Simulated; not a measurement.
Input (B3LYP-D3(BJ)/def2-TZVP):

Input:
```yaml
crystal:
  periodic: [false, false, false]
  atoms:
    - {symbol: Sb, position_ang: [0.20035293, 0.14970214, 0.08659889]}
    - {symbol: F, position_ang: [-1.28890370, -1.15045368, -0.44417113]}
    - {symbol: F, position_ang: [-0.73504649, 2.17588406, 0.25194059]}
    - {symbol: F, position_ang: [1.90072538, -1.23089052, 0.17852092]}
basis:
  gaussian:
    orbitals: def2-TZVP
hamiltonian:
  xc: b3lyp
  dispersion: d3bj
magnetization: {spin_polarized: true, initial_magnetization: 2}
relax: {f_tol: 0.002, max_steps: 150}
```

Output:

```
WARN dft: RAYON_NUM_THREADS=1 ignored (pool sized by the plan → 1); use --threads N
Functional definition: B3LYP
integrals: 0.05 GiB planned
904 factors; their error is unknown
mean field: 0.65 GiB planned
mean field evaluation 1: about -14685.8083 eV, gradient 4.4e1 eV
mean field evaluation 2: about -14646.7112 eV, gradient 1.2e2 eV
mean field evaluation 4: about -14691.9387 eV, gradient 1.2e1 eV
mean field evaluation 8: about -14692.4410 eV, gradient 9.9e-2 eV
mean field evaluation 16: about -14692.6120 eV, gradient 6.6e-4 eV
mean field -14692.61199598 eV, -539.9435318423 hartree, gradient 5.3e-5 eV, S^2 2.017558; 2 other end points of the search recorded, 0 dependent functions left out
the calculation of the forces begins
reference -14692.61220210 eV, -539.9435394168 hartree; 26, 24 occupied and 117, 119 virtual orbitals, 904 factors
relax step   1: F+E_penalty+E_count = -14692.70574985 eV  Δ(F+E_penalty+E_count) = +0.000e0 eV  max|allowed force component| = 1.846e0 eV/Å  Δτ_max = 0.0000 Å  (59 SCF iters, accepted)
these checks for a lower state are left out or cut short: starts, cluster_reference, orbital_swaps, neighbouring_geometries, increment
integrals: 0.05 GiB planned
904 factors; their error is unknown
mean field: 0.66 GiB planned
mean field evaluation 32: about -14693.3806 eV, gradient 2.8e-1 eV
mean field -14693.38076780 eV, -539.9717836853 hartree, gradient 1.2e-5 eV, S^2 2.008533; 0 other end points of the search recorded, 0 dependent functions left out
the calculation of the forces begins
reference -14693.38097559 eV, -539.9717913215 hartree; 26, 24 occupied and 117, 119 virtual orbitals, 904 factors
relax step   2: F+E_penalty+E_count = -14693.47725705 eV  Δ(F+E_penalty+E_count) = -7.715e-1 eV  max|allowed force component| = 9.199e-1 eV/Å  Δτ_max = 0.1950 Å  (41 SCF iters, accepted)
these checks for a lower state are left out or cut short: starts, cluster_reference, orbital_swaps, neighbouring_geometries, increment
integrals: 0.05 GiB planned
904 factors; their error is unknown
mean field: 0.67 GiB planned
mean field -14693.42754773 eV, -539.9735028163 hartree, gradient 1.4e-5 eV, S^2 2.005915; 0 other end points of the search recorded, 0 dependent functions left out
the calculation of the forces begins
reference -14693.42775616 eV, -539.9735104759 hartree; 26, 24 occupied and 117, 119 virtual orbitals, 904 factors
relax step   3: F+E_penalty+E_count = -14693.52547860 eV  Δ(F+E_penalty+E_count) = -4.822e-2 eV  max|allowed force component| = 6.370e-1 eV/Å  Δτ_max = 0.1195 Å  (44 SCF iters, accepted)
these checks for a lower state are left out or cut short: starts, cluster_reference, orbital_swaps, neighbouring_geometries, increment
integrals: 0.05 GiB planned
904 factors; their error is unknown
mean field: 0.67 GiB planned
mean field -14693.45086688 eV, -539.9743597791 hartree, gradient 1.2e-5 eV, S^2 2.006693; 0 other end points of the search recorded, 0 dependent functions left out
the calculation of the forces begins
reference -14693.45107513 eV, -539.9743674321 hartree; 26, 24 occupied and 117, 119 virtual orbitals, 904 factors
relax step   4: F+E_penalty+E_count = -14693.54830929 eV  Δ(F+E_penalty+E_count) = -2.283e-2 eV  max|allowed force component| = 2.769e-2 eV/Å  Δτ_max = 0.0339 Å  (38 SCF iters, accepted)
these checks for a lower state are left out or cut short: starts, cluster_reference, orbital_swaps, neighbouring_geometries, increment
integrals: 0.05 GiB planned
904 factors; their error is unknown
mean field: 0.66 GiB planned
mean field -14693.45044068 eV, -539.9743441165 hartree, gradient 1.9e-5 eV, S^2 2.006700; 0 other end points of the search recorded, 0 dependent functions left out
the calculation of the forces begins
reference -14693.45064892 eV, -539.9743517691 hartree; 26, 24 occupied and 117, 119 virtual orbitals, 904 factors
relax step   5: F+E_penalty+E_count = -14693.54787040 eV  Δ(F+E_penalty+E_count) = +4.389e-4 eV  max|allowed force component| = 8.115e-2 eV/Å  Δτ_max = 0.0118 Å  (37 SCF iters, rejected (line search))
these checks for a lower state are left out or cut short: starts, cluster_reference, orbital_swaps, neighbouring_geometries, increment
integrals: 0.05 GiB planned
904 factors; their error is unknown
mean field: 0.67 GiB planned
mean field evaluation 64: about -14693.4510 eV, gradient 1.7e-5 eV
mean field -14693.45104726 eV, -539.9743664079 hartree, gradient 1.7e-5 eV, S^2 2.006696; 0 other end points of the search recorded, 0 dependent functions left out
the calculation of the forces begins
reference -14693.45125551 eV, -539.9743740609 hartree; 26, 24 occupied and 117, 119 virtual orbitals, 904 factors
relax step   6: F+E_penalty+E_count = -14693.54848130 eV  Δ(F+E_penalty+E_count) = -1.720e-4 eV  max|allowed force component| = 9.662e-3 eV/Å  Δτ_max = 0.0059 Å  (39 SCF iters, accepted)
these checks for a lower state are left out or cut short: starts, cluster_reference, orbital_swaps, neighbouring_geometries, increment
integrals: 0.05 GiB planned
904 factors; their error is unknown
mean field: 0.66 GiB planned
mean field -14693.45109351 eV, -539.9743681078 hartree, gradient 1.6e-5 eV, S^2 2.006699; 0 other end points of the search recorded, 0 dependent functions left out
the calculation of the forces begins
reference -14693.45130177 eV, -539.9743757612 hartree; 26, 24 occupied and 117, 119 virtual orbitals, 904 factors
relax step   7: F+E_penalty+E_count = -14693.54851491 eV  Δ(F+E_penalty+E_count) = -3.361e-5 eV  max|allowed force component| = 9.321e-4 eV/Å  Δτ_max = 0.0037 Å  (39 SCF iters, accepted)
integrals: 0.05 GiB planned
904 factors; their error is unknown
mean field: 0.66 GiB planned
mean field evaluation 96: about -14693.4511 eV, gradient 5.7e-5 eV
mean field -14693.45109351 eV, -539.9743681078 hartree, gradient 1.6e-5 eV, S^2 2.006699; 1 other end points of the search recorded, 0 dependent functions left out
the calculation of the forces begins
reference -14693.45130177 eV, -539.9743757612 hartree; 26, 24 occupied and 117, 119 virtual orbitals, 904 factors
Total energy: -14693.54872317 eV, -539.9779559316 hartree
Atom 0 at     0.192130     0.124509     0.077164 Å, force    -0.000133    -0.000567    -0.000091 eV/Å
Atom 1 at    -1.249490    -1.029727    -0.414385 Å, force    -0.000932    -0.000081    -0.000208 eV/Å
Atom 2 at    -0.629591     1.910740     0.227667 Å, force     0.000631    -0.000230     0.000072 eV/Å
Atom 3 at     1.764079    -1.061279     0.182443 Å, force     0.000434     0.000879     0.000228 eV/Å
Dipole moment:     0.174591     0.139875     0.059540 e Å
```
